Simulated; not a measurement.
The numbers below are computed, except where a source is named.
Hs1.5+, configuration [Rn] 5f14 6d5 7s1.5 (fractional occupations, a model configuration). Level of theory: Dirac Kohn-Sham, PBE, spin-unpolarised, spherical densities, finite nucleus; open shells are shared between the two j in proportion to 2j + 1; Fermi nuclear charge, rms radius 5.97 fm (estimated from 0.836 A^(1/3) + 0.57 fm) (a radial shooting solver on a logarithmic mesh with Libxc functionals).

Normalised radial functions P(r) = r R(r) (large component), r in bohr:

```
   r/bohr * 5f5/2, o 6p3/2, + 5f7/2 (the largest magnitude, 1.24, reaches the edge; | marks zero, & curves that meet)
0.0006361                             &
 0.001012                             &
 0.001609                             &
 0.002559                             &
  0.00407                             &o
 0.006472                             &o
  0.01029                             & o
  0.01637                             &   o
  0.02604                             &   o
  0.04174                             |&o
  0.06639                         o   |   &
   0.1056                        o    |        +*
   0.1679                             |   o          &
   0.2671                             |     o &
   0.4248              *+  o          |
   0.6756  &                         o|
    1.074           +*                |                    o
    1.709                       +*    |               o
    2.718                            &|   o
    4.357                             &
     6.93                             &
```

5f5/2: eigenvalue -59.386 eV, 1 radial node at r = 0.318 bohr, <r> = 0.793 bohr, 90 % of the charge inside 1.21 bohr. 6p3/2: eigenvalue -55.142 eV, 4 radial nodes at r = 0.0509, 0.142, 0.316, 0.686 bohr, <r> = 1.36 bohr, 90 % of the charge inside 1.95 bohr. 5f7/2: eigenvalue -54.893 eV, 1 radial node at r = 0.324 bohr, <r> = 0.813 bohr, 90 % of the charge inside 1.25 bohr.

The calculation behind this needed 0.17 s of wall time on one thread (processor not recorded).
